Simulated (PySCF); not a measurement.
**How does the mean 15N shielding change from KT3/pcSseg-2 to PBE0/pcSseg-2?**

Settings: PySCF, density fitting, no solvent, no relativity; the PBE0-D3(BJ)/def2-TZVP geometry of a molecule is the same in every run. Shieldings use GIAOs. KT3: no exact exchange; PBE0: 25 % exact exchange.

Mean 15N shielding (ppm):

```
     molecule  KT3/pcSseg-2  PBE0/pcSseg-2
   O=CN1CCCC1         113.5              ?
   CN1CCCC1=O         130.7          133.1
CC(C)(C)N=C=O         193.2          192.0
           BN         145.3          143.6
C=CC(=O)N(C)C         143.8          148.0
CN(C)/C=C/C=O         159.5          165.4
   O=C1CCCCN1         131.5          134.0
```

What should PBE0/pcSseg-2 give for `O=CN1CCCC1`?

The functional change moves the other 6 molecules by +2.0 ppm on average (standard deviation 3.0), which puts `O=CN1CCCC1` at 113.5 + 2.0 = 115.5 ppm. A straight line through the pairs, y = 0.958x + 8.34, gives 117.1 ppm. The run gave 116.0 ppm: the mean change misses by 0.5, the line by 1.1 ppm.

Which of the two rules would one have trusted beforehand?

Leaving out each listed molecule in turn and predicting it from the rest, the mean change misses by 2.77 ppm on average and the line by 3.65; so the mean change, and for `O=CN1CCCC1` it was the closer one.

Is the change the same for all, and does it alter the order of the molecules?

Among the 6 molecules with both values given it runs from -1.7 ppm for `BN` to +5.9 ppm for `CN(C)/C=C/C=O`; `O=CN1CCCC1` moves by +2.5 ppm, inside this range. The change is not of one sign for all. Of the 15 pairs among the 6, 1 changes order, the widest-spaced at KT3/pcSseg-2 being `BN` and `C=CC(=O)N(C)C`, 1.5 ppm apart there.

Neither level serves as a reference here, and other classes of molecule may behave otherwise.

Wall time of the runs with 6 to 16 atoms in the input: PBE0/pcSseg-2 NMR shielding (7 runs), 4 to 94 s each; KT3/pcSseg-2 NMR shielding (7 runs), 4.4 s to 2.1 min each. They ran on one thread of various AMD EPYC, Arm Neoverse and Intel Xeon processors. This isn't a like-for-like benchmark. The hosts were shared, so the times are rough.
